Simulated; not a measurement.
Results of a calculation; reference values are marked as such.
All-electron atom: Po III in [Xe] 4f14 5d10 6s1.5 6p2 5f0.5 (fractional occupations, a model configuration). Level of theory: scalar-relativistic Kohn-Sham, r2SCAN, spin-polarised, spherical densities, finite nucleus; open shells are filled with parallel spins first (spin-orbit coupling, left out, can overturn this in heavy ions); meta-GGA in the generalised Kohn-Sham scheme; Fermi nuclear charge, rms radius 5.5628 fm (a radial shooting solver on a logarithmic mesh with Libxc functionals).

Local quantities along the radius. ELF = 1/(1 + alpha^2) is the electron localisation function; alpha = (tau - tau_W)/tau_unif compares the Pauli kinetic energy density with that of the uniform gas (summed over spins). tau is taken from the large components.

r (bohr)    ELF    alpha
0.001575  0.999  0.02657
0.002186  0.999  0.03219
0.00301   0.998  0.04154
0.004179  0.997  0.05908
0.005754  0.991  0.09339
0.007988  0.971   0.1726
0.011     0.882   0.3654
0.01527   0.588   0.8377
0.02103   0.341    1.391
0.02919   0.456    1.092
0.0402    0.708   0.6417
0.05581   0.687   0.6757
0.07686   0.383    1.268
0.1067    0.494    1.012
0.1469    0.713   0.6352
0.204     0.374    1.293
0.2809    0.468    1.067
0.3899    0.716   0.6299
0.537     0.411    1.198
0.7395    0.441    1.126
1.027     0.669   0.7033
1.414     0.440    1.127
1.962     0.411    1.196
2.703     0.509   0.9820
3.752     0.073    3.560
5.167     0.007    12.23
7.172     0.003    17.79
9.877     0.000    47.77
13.71     0.000    359.8

On this mesh the ELF has minima near r = 0.021, 0.090, 0.24, 0.63, 1.7 bohr, which separate the shells, and maxima near 0.047 (0.74), 0.15 (0.71), 0.39 (0.72), 1.0 (0.67), 2.7 (0.51).

Run time: the run behind this needed 0.38 s of wall time on one thread (processor not recorded).
